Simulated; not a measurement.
Consider the redistribution: `OBB[SiH3]` + `CN(C)B(O)F` → `CN(C)B[SiH3]` + `OBB(O)F`.

Computed with an electronic-structure code on PBE0-D4/def2-TZVP structures; ΔE is electronic, products minus reactants. CCSD(T)/CBS adds triple-zeta CCSD(T) − MP2 to the extrapolated MP2 energy (def2 sets, frozen cores). One conformer a species, not always the lowest.

| species | MP2/def2-QZVPP energy (Eh) |
| --- | --- |
| `OBB[SiH3]` | -417.33797 |
| `CN(C)B(O)F` | -334.78849 |
| `CN(C)B[SiH3]` | -450.57222 |
| `OBB(O)F` | -301.57526 |

Work out ΔE.

ΔE = (-450.57222) + (-301.57526) − (-417.33797) − (-334.78849) = -0.02102 Eh = -55.2 kJ/mol. CCSD(T)/CBS gives -52.2 kJ/mol.

Largest T1 diagnostic among the species: 0.014.

From PBE to PBE0 (25 % exact exchange), in def2-TZVPP and without D4, ΔE moves by +6.8 kJ/mol. In def2-TZVPP, CCSD(T) changes the Hartree–Fock value by −28.0 kJ/mol (the triples alone add −5.7 kJ/mol) and MP2 changes it by −30.3 kJ/mol.

Wall-clock times of runs on species here: PBE0-D4/def2-TZVP vibrational analysis (3 runs), 72 s to 2.2 min each. They ran on 2 threads of various AMD EPYC, Arm Neoverse and Intel Xeon processors, plus one NVIDIA H100 GPU for one of the runs. Shared hosts and GPUs; development build.
